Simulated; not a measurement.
A nudged elastic band was laid between two geometries of BH4NO + H2S (10 atoms, charge 0, multiplicity 1).

All numbers below come from RKS PBE-D4/6-31G* in the program.

- movable images: 5
- climbing image: yes
- spring: 5.0 eV/Å²
- optimiser: quadratic models (default)
- start path: through a guess of the saddle point
- force threshold: 0.05 eV/Å
- iteration limit: 60
- end points: relaxed

Image 0:

```xyz
10
Properties=species:S:1:pos:R:3
B 0.001 -0.595 -0.369
H 0.102 -1.227 0.659
O 1.042 -0.459 -1.262
H 1.840 -0.906 -0.928
N -1.222 0.067 -0.662
H -2.076 -0.128 -0.147
H -1.383 0.509 -1.568
S -0.925 3.014 1.282
H -0.936 1.898 0.481
H -0.609 2.285 2.384
```

Image 6:

```xyz
10
Properties=species:S:1:pos:R:3
B 0.187 0.695 -0.712
H -1.240 -0.002 2.837
O 1.351 0.171 -1.238
H 1.227 -0.738 -1.571
N -1.038 -0.021 -0.611
H -1.145 -0.993 -0.894
H -1.906 0.395 -0.285
S 0.362 2.444 -0.131
H -0.895 2.568 0.370
H -1.069 -0.059 2.106
```

Question: What changes between the two ends?

Answer: Bonds broken: B1–H2, S8–H10. Bonds formed: B1–S8, H2–H10. BH4NO + H2S becomes BH4NOS + H2.

Question: What energy profile does the band end with?

Answer: The run converged. The highest image is number 3 of 0 to 6, 1.76 eV above the first end and 1.99 eV above the last; the last end lies 0.23 eV below the first. Neighbouring images differ by up to 1.6 eV, so the band resolves the path poorly. A vibrational analysis at the climbing image gives 2 clearly imaginary modes (836i, 165i cm⁻¹): a point of higher order, so a lower path passes nearby. The orbitals stay closed-shell, which can raise the energy where a bond breaks towards radicals; this wasn't checked here.

```tsv
image	path coordinate (Å)	energy (eV)	B1–H2 (Å)	S8–H10 (Å)	B1–S8 (Å)
0	0.00	0.00	1.21	1.36	4.08
1	1.31	0.02	1.21	1.36	3.63
2	2.63	0.36	1.22	1.37	3.07
3	3.93	1.76	1.38	1.71	2.14
4	5.46	0.16	2.44	2.63	1.86
5	6.97	-0.21	3.53	3.14	1.85
6	8.48	-0.23	3.89	3.65	1.85
```

Question: What is the geometry of the highest image?

Answer: 
```xyz
10
Properties=species:S:1:pos:R:3
B -0.104 0.322 -0.032
H -0.261 -0.284 1.197
O 1.187 0.136 -0.548
H 1.220 -0.753 -0.956
N -1.371 0.044 -0.687
H -2.005 -0.674 -0.346
H -1.427 0.171 -1.696
S 0.058 2.299 0.780
H -1.288 2.485 0.784
H -0.176 0.712 1.376
```

Time of the run: 2.6 min on 1 thread of Arm Neoverse V2 (shared host), peak memory 0.12 GiB.
